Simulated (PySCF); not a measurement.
A GIAO shielding run with PySCF (density fitting, non-relativistic, gas phase) on `CC1=C[C@@H](C(C)C)[Ge@H]([CH3])[CH2]1`, C$_{9}$H$_{18}$Ge:

```
$ OMP_NUM_THREADS=1 python probes_run.py task.json out

{"job": {"kind": "nmr", "xc": "B97-2", "basis": "pcSseg-1", "pop": false}, "charge": 0, "multiplicity": 1}
C     -2.752634     1.832265    -1.412432
C     -1.769467     0.897559    -0.779918
C     -0.491039     0.787670    -1.188065
C      0.483256    -0.156973    -0.536631
C      1.763664     0.495517     0.019157
C      2.489209     1.342390    -1.023426
C      2.702026    -0.564498     0.585359
Ge    -0.660236    -1.019161     0.834175
C     -0.893319    -2.938827     0.569278
C     -2.251104     0.036500     0.362582
H     -3.155378     2.539029    -0.666896
H     -3.618565     1.279258    -1.815054
H     -2.303071     2.412639    -2.230973
H     -0.149604     1.401128    -2.030969
H      0.798328    -0.921446    -1.274879
H      1.465822     1.166537     0.846821
H      1.870100     2.178861    -1.378861
H      3.415397     1.769857    -0.608175
H      2.766930     0.731774    -1.899371
H      3.021070    -1.263834    -0.206112
H      2.219713    -1.156706     1.379209
H      3.608744    -0.110855     1.014975
H     -0.165616    -0.734663     2.271587
H     -1.223622    -3.133357    -0.462096
H     -1.645861    -3.346904     1.260150
H      0.055229    -3.471335     0.734142
H     -3.093148    -0.604582     0.047896
H     -2.627870     0.653114     1.196502
```

Hardware: 1 thread of an AMD EPYC, shared host. The job also computes ring-centre shieldings.

Q: How large is the calculation?

A: 104 electrons, 284 basis functions and 1539 auxiliary functions.

Q: How long does it take, and how much memory does it need?

A: 3 min of wall time, with 12 SCF cycles and 4 response iterations; peak memory 1.4 GiB. Times on a shared host scatter by some tens of per cent.

Q: And these other runs on the same molecule and hardware: GIAO shielding at PBE0/pcSseg-1?

A: PBE0/pcSseg-1: 284 functions, 3.2 min.
